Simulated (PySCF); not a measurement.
Np⁺: ionisation energy

Np⁺ [Rn] 5f4 6d1 7s1 (high-spin determinant) → Np²⁺ [Rn] 5f5 (high-spin determinant), as a difference of total energies. Computed with PySCF 2.14 in cc-pwCVTZ-X2C (13s12p10d8f4g1h, 202 functions), with scalar relativity by spin-free X2C-1e. Correlated levels: valence: [Xe] 4f14 5d10 frozen; valence and next inner shell: [Kr] 4d10 4f14 frozen. The calculations carry no spin-orbit coupling.

```json
{"method": "UHF", "ionisation energy (eV)": "11.408"}
{"method": "LDA", "ionisation energy (eV)": "10.586"}
{"method": "PBE", "ionisation energy (eV)": "10.580"}
{"method": "PBE0", "ionisation energy (eV)": "10.749"}
{"method": "r2SCAN", "ionisation energy (eV)": "10.903"}
{"method": "MP2 (valence)", "ionisation energy (eV)": "10.869"}
{"method": "SCS-MP2 (valence)", "ionisation energy (eV)": "11.084"}
{"method": "MP2 (valence and next inner shell)", "ionisation energy (eV)": "10.724"}
{"method": "SCS-MP2 (valence and next inner shell)", "ionisation energy (eV)": "10.905"}
```

How much does correlation contribute at MP2 (valence and next inner shell)?

10.724 − (11.408) = -0.684 eV, measured against UHF.

A first-order spin-orbit estimate (lowest level to lowest level, LS coupling) adds 0.456 eV.

One determinant can mix LS terms or lose the atom's symmetry, so its energy needn't be that of a pure term.

For comparison: 11.5 ± 0.4 eV (semi-empirical (NIST evaluation); NIST Atomic Spectra Database, ionization energies).
